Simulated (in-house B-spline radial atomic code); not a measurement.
Ionisation energies along the 45-electron series, configuration [Kr] 4d9, as differences of self-consistent energies. NIST's values go from ground level to ground level; the uncertainty of those that are theory runs from under 0.1 % in few-electron ions to several per cent in heavy many-electron ones. Computed with a radial B-spline atomic code at the basis-set limit: non-relativistic Hartree-Fock, average of the configuration, point nuclei.

For ions that NIST doesn't list, the configuration is carried over from the isoelectronic series.

This level leaves out relativity, spin-orbit splitting included, which matters for heavy ions.

```
  ion  configuration after  ionisation energy (eV)  IE/(q+1)² (eV)  -ε less Coulomb ΔSCF (eV)  tabulated value (eV)    tabulated kind  computed minus tabulated (eV)
Pu49+             [Kr] 4d8                  2860.9          1.1443                     1.6208                  2844  tabulated theory                             17
Am50+             [Kr] 4d8                  2962.6           1.139                     1.6228                  2946  tabulated theory                             17
Cm51+             [Kr] 4d8                  3066.0          1.1339                     1.6247                  3050  tabulated theory                             16
Bk52+             [Kr] 4d8                       ?               ?                          ?                     ?  tabulated theory                              ?
Cf53+             [Kr] 4d8                  3277.9          1.1241                     1.6283                  3261  tabulated theory                             17
Es54+             [Kr] 4d8                  3386.4          1.1195                     1.6302                  3370  tabulated theory                             16
Fm55+             [Kr] 4d8                  3496.7           1.115                     1.6319                  3480  tabulated theory                             17
Md56+             [Kr] 4d8                  3608.6          1.1107                     1.6337                  3592  tabulated theory                             17
No57+             [Kr] 4d8                  3722.2          1.1065                     1.6354                  3705  tabulated theory                             17
Lr58+             [Kr] 4d8                  3837.6          1.1024                     1.6371                  3821  tabulated theory                             17
Rf59+             [Kr] 4d8                  3954.7          1.0985                     1.6387                  3938  tabulated theory                             17
Db60+             [Kr] 4d8                  4073.4          1.0947                     1.6403                  4057  tabulated theory                             16
Sg61+             [Kr] 4d8                  4193.9           1.091                      1.642                  4178  tabulated theory                             16
Bh62+             [Kr] 4d8                  4316.1          1.0875                     1.6435                  4301  tabulated theory                             15
Hs63+             [Kr] 4d8                  4440.0           1.084                     1.6451                  4425  tabulated theory                             15
Mt64+             [Kr] 4d8                  4565.6          1.0806                     1.6466                  4551  tabulated theory                             15
Ds65+             [Kr] 4d8                  4692.9          1.0773                     1.6481                  4680  tabulated theory                             13
Rg66+             [Kr] 4d8                  4821.9          1.0742                     1.6496                     -                 -                              -
Cn67+             [Kr] 4d8                       ?               ?                          ?                     -                 -                              -
Fl69+             [Kr] 4d8                  5219.2          1.0651                     1.6539                     -                 -                              -
Mc70+             [Kr] 4d8                  5355.0          1.0623                     1.6553                     -                 -                              -
Lv71+             [Kr] 4d8                       ?               ?                          ?                     -                 -                              -
Ts72+             [Kr] 4d8                  5631.8          1.0568                      1.658                     -                 -                              -
Og73+             [Kr] 4d8                  5772.7          1.0542                     1.6593                     -                 -                              -
```

Task: Fill in the row of Bk52+.

Result: ionisation energy (eV): 3171.1; IE/(q+1)² (eV): 1.1289; -ε less Coulomb ΔSCF (eV): 1.6265; tabulated value (eV): 3154; computed minus tabulated (eV): 17.

Task: Fill in the row of Cn67+.

Result: ionisation energy (eV): 4952.6; IE/(q+1)² (eV): 1.0711; -ε less Coulomb ΔSCF (eV): 1.651.

Task: Fill in the row of Lv71+.

Result: ionisation energy (eV): 5492.5; IE/(q+1)² (eV): 1.0595; -ε less Coulomb ΔSCF (eV): 1.6566.

Cost: 48 timed runs behind this took 0.04 to 0.09 s of wall time each (median 0.07 s), on one thread (processor not recorded).
